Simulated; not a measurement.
Computed with an electronic-structure code on PBE0-D4/def2-TZVP structures; ΔE is electronic, products minus reactants. CCSD(T)/CBS adds triple-zeta CCSD(T) − MP2 to the extrapolated MP2 energy (def2 sets, frozen cores). DFT in def2-TZVPP. B3LYP here is the variant with VWN-RPA as its local correlation; programs differ in this. For Se outer-core shells are correlated without core-valence functions, which leaves a few kJ/mol of doubt a bond. Scalar relativity is left out up to krypton. Each species was taken in one conformer, which may not be the lowest.

Reaction (redistribution): `C[SiH](F)N[SiH2]O` + `CC(O)(F)[SeH]` → `C[SiH](O)N[SiH2]O` + `CC(F)(F)[SeH]`

```json
{"level": "ωB97X-V", "ΔE (kJ/mol)": "55.5", "difference from CCSD(T)/CBS": "-4.7"}
{"level": "ωB97M-V", "ΔE (kJ/mol)": "55.2", "difference from CCSD(T)/CBS": "-5.0"}
{"level": "B2PLYP", "ΔE (kJ/mol)": "57.6", "difference from CCSD(T)/CBS": "-2.6"}
{"level": "B3LYP", "ΔE (kJ/mol)": "56.2", "difference from CCSD(T)/CBS": "-4.0"}
{"level": "HF/def2-TZVPP", "ΔE (kJ/mol)": "56.2", "difference from CCSD(T)/CBS": "-4.0"}
{"level": "SCS-MP2/def2-TZVPP", "ΔE (kJ/mol)": "59.4", "difference from CCSD(T)/CBS": "-0.8"}
{"level": "SCS-MP2/def2-QZVPP", "ΔE (kJ/mol)": "61.2", "difference from CCSD(T)/CBS": "1.0"}
{"level": "HF/CBS(def2)", "ΔE (kJ/mol)": "57.0", "difference from CCSD(T)/CBS": "-3.2"}
{"level": "MP2/CBS(def2)", "ΔE (kJ/mol)": "63.5", "difference from CCSD(T)/CBS": "3.3"}
{"level": "CCSD/CBS(def2)", "ΔE (kJ/mol)": "60.1", "difference from CCSD(T)/CBS": "-0.1"}
{"level": "CCSD(T)/CBS", "ΔE (kJ/mol)": "60.2", "difference from CCSD(T)/CBS": "0"}
```

Largest T1 diagnostic among the species: 0.011.

CCSD(T)/CBS has its own doubt, a few kJ/mol and more with outer-core shells, so smaller differences from it don't rank the levels.

Wall times of runs on species here (9 to 15 atoms): PBE0-D4/def2-TZVPP single point (4 runs), 2 to 4 s each on 2 to 4 threads, plus one NVIDIA H100 GPU for 2 of the runs; PBE0-D4/def2-TZVP vibrational analysis, 83 s on 4 threads. They ran on various AMD EPYC, Arm Neoverse and Intel Xeon processors. The hosts and some GPUs were shared with other jobs. The program was a development build.
